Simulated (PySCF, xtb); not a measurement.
In2(mu-F)2(Cl)4 (Cl4F2In2), SMILES [Cl][In]([F])[Cl].[Cl][In]([Cl])[F] (of the two monomers; the molecule is their bridged dimer), neutral, multiplicity 1.

GFN2-xTB (xtb 6.7.1) at its own geometry gives an orbital gap of 3.27 eV and a dipole moment of 0.02 D.

Geometry optimised at PBE0-D3(BJ)/def2-SVP. The isomer is the one that the SMILES or the coordinates give; other isomers of the formula were not compared. The def2 effective core potentials stand for the cores of In; spin–orbit coupling is left out.

What does M06-2X/def2-SVP (PySCF) give? (An estimate is asked for; the answer gives what the named calculation found.)

gap 8.61 eV (levels -10.80 and -2.19 eV), dipole 0.00 D.
